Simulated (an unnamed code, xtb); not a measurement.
One start relaxed at several levels (xtb for GFN2-xTB, else the unnamed code in def2-TZVP; the unnamed code runs restricted): GeH3(tBu) (intended: SMILES C[C](C)(C)[GeH3]), torsions set: Ge1-C2-C3-H9 = 90 deg, Ge1-C2-C4-H12 = 60 deg.

```xyz
17

Ge    -1.5820     0.9699     0.0597
C      0.1269    -0.0778    -0.0046
C      1.1552     0.5823     0.9074
C      0.6494    -0.0994    -1.4369
C     -0.1394    -1.5030     0.4674
H     -1.3595     2.4250    -0.2300
H     -2.5793     0.4714    -0.9443
H     -2.2391     0.8863     1.4065
H      1.0925     0.1752     1.9166
H      2.1638     0.4133     0.5327
H      0.9864     1.6582     0.9624
H      0.8404     0.9129    -1.7916
H     -0.0768    -0.5644    -2.1028
H      1.5797    -0.6636    -1.4992
H     -0.8954    -1.9791    -0.1570
H     -0.4926    -1.5050     1.4972
H      0.7700    -2.1024     0.4169
```
Charge 0, spin multiplicity 1.

Bonds are judged by distance (1.2 times the sum of covalent radii, 1.32 for bridging hydrogen, 1.5 where pieces are held stiffly; atoms across a flat four-ring of two O, N, S or halogen bridges, and doubly bridged s-block atoms, are not joined).

```csv
level,first stationary point,lowering from it (kcal/mol),final structure,point group,C–C bonds (Å),C–Ge bonds (Å),C–H bonds (Å),lowest mode (cm⁻¹),"rough cost (core-s, shared machine)"
GFN2-xTB,minimum,0.0,same bonds,C3v,1.525,2.005,1.090,102,-
PBE,minimum,0.0,same bonds,C3v,1.535,2.001,1.101 to 1.105,117,700
PBE0,minimum,0.0,same bonds,C3v,1.525,?,?,?,2000
```

Q: Estimate the withheld PBE0 entries.

A: 
- PBE0, C–Ge bonds (Å): 1.982
- PBE0, C–H bonds (Å): 1.094 to 1.097
- PBE0, lowest mode (cm⁻¹): 123

The multiplicity was held at 1, as befits a saturated closed-shell molecule.
